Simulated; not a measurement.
Ce I, configuration [Xe] 4f1 5d1 6s2.

Method: scalar-relativistic Kohn-Sham, Wu-Cohen GGA, spin-polarised, spherical densities, finite nucleus; open shells are filled with parallel spins first (spin-orbit coupling, left out, can overturn this in heavy ions); Fermi nuclear charge, rms radius 4.8771 fm; computed with a radial shooting solver on a logarithmic mesh with Libxc functionals.

Energy parts (hartree):
total: -8859.1823
kinetic: 9388.8298
electron-nucleus: -21460.1187
Hartree: 3420.4384
exchange-correlation: -208.3317

Orbitals (lengths in bohr, moments of r in powers of bohr; r(max) is where P^2 peaks):
| orbital | occ. | eigenvalue (hartree) | r(max) | <r^2> |
|---|---|---|---|---|
| 1s up | 1 | -1479.595 | 0.01574 | 0.0008211 |
| 1s down | 1 | -1479.595 | 0.01574 | 0.0008211 |
| 2s up | 1 | -236.9064 | 0.08908 | 0.01307 |
| 2s down | 1 | -236.9053 | 0.08908 | 0.01307 |
| 2p up | 3 | -212.2233 | 0.07167 | 0.01041 |
| 2p down | 3 | -212.2225 | 0.07167 | 0.01041 |
| 3s up | 1 | -51.01070 | 0.2547 | 0.08878 |
| 3s down | 1 | -51.00101 | 0.2547 | 0.08875 |
| 3p up | 3 | -43.15775 | 0.2493 | 0.08878 |
| 3p down | 3 | -43.14808 | 0.2493 | 0.08876 |
| 3d up | 5 | -31.98435 | 0.2052 | 0.07584 |
| 3d down | 5 | -31.97639 | 0.2052 | 0.07581 |
| 4s up | 1 | -10.32710 | 0.5930 | 0.4583 |
| 4s down | 1 | -10.29858 | 0.5929 | 0.4582 |
| 4p up | 3 | -7.76277 | 0.6191 | 0.5178 |
| 4p down | 3 | -7.73405 | 0.6190 | 0.5177 |
| 4d up | 5 | -4.07004 | 0.6522 | 0.6427 |
| 4d down | 5 | -4.04108 | 0.6521 | 0.6426 |
| 4f up | 1 | -0.21101 | 0.7083 | 1.620 |
| 4f down | 0 | -0.18192 | 0.7081 | 1.635 |
| 5s up | 1 | -1.50362 | 1.370 | 2.584 |
| 5s down | 1 | -1.47572 | 1.370 | 2.584 |
| 5p up | 3 | -0.86473 | 1.544 | 3.511 |
| 5p down | 3 | -0.83686 | 1.544 | 3.513 |
| 5d up | 1 | -0.12283 | 2.165 | 10.17 |
| 5d down | 0 | -0.09929 | 2.175 | 11.07 |
| 6s up | 1 | -0.14493 | 3.698 | 20.47 |
| 6s down | 1 | -0.13041 | 3.790 | 21.81 |

The highest occupied level is 5d up at -3.342 eV. The configuration is held as typed, so some empty levels lie below it. The spin density at the nucleus is 0.256 e/bohr^3 (1s 0.005, 2s -0.138, 3s -1.184, 4s -0.204, 5s 0.072, 6s 1.705). Spin moment in Bohr magnetons: 2.

Timing: the calculation behind this took 0.27 s (wall time) on one thread (processor not recorded).
